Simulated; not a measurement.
Reactions of `[OH][AlH][CH2]O[SiH2]F`.

Isolated molecules relaxed with PBE0-D4/def2-TZVP; ΔE leaves out vibrations. CCSD(T)/CBS adds triple-zeta CCSD(T) − MP2 to the extrapolated MP2 energy (def2 sets, frozen cores). This one scheme is used for every species. Functionals use def2-TZVPP. One conformer a species, not always the lowest. Close contacts that the SMILES don't draw, and that count in the energies: F···Al 2.04 Å in `[OH][AlH][S]BF`.

```tsv
reaction	PBE-D4 (eV)
`[OH][AlH][CH2]O[SiH2]F` + H₂ → `[OH][AlH][CH2]O[SiH3]` + H–F	1.24
`[OH][AlH][CH2]O[SiH2]F` → `C[Si](O)(F)[AlH][OH]`	-1.28
`[OH][AlH][CH2]O[SiH2]F` + `FBS` → `[OH][AlH][S]BF` + `CO[SiH2]F`	-1.44
`[OH][AlH][CH2]O[SiH2]F` + `N[SiH3]` → `[OH][AlH][CH2]N[SiH3]` + `O[SiH2]F`	-0.29
```

(1) Give the CCSD(T)/CBS values in the same order. (Best estimate.)

Largest T1 diagnostic: 0.014, for `[OH][AlH][S]BF`.

## Answers

(1) The program gave: 1.33, -1.19, -1.59, -0.29 eV.

Wall times of runs on species here: PBE0-D4/def2-TZVP relaxation (11 runs), 0.15 to 68 s each. They ran on 2 to 4 threads of various AMD EPYC and Arm Neoverse processors (where recorded), plus one NVIDIA H100 GPU for 2 of the runs. Some shared hosts and GPUs; development build.
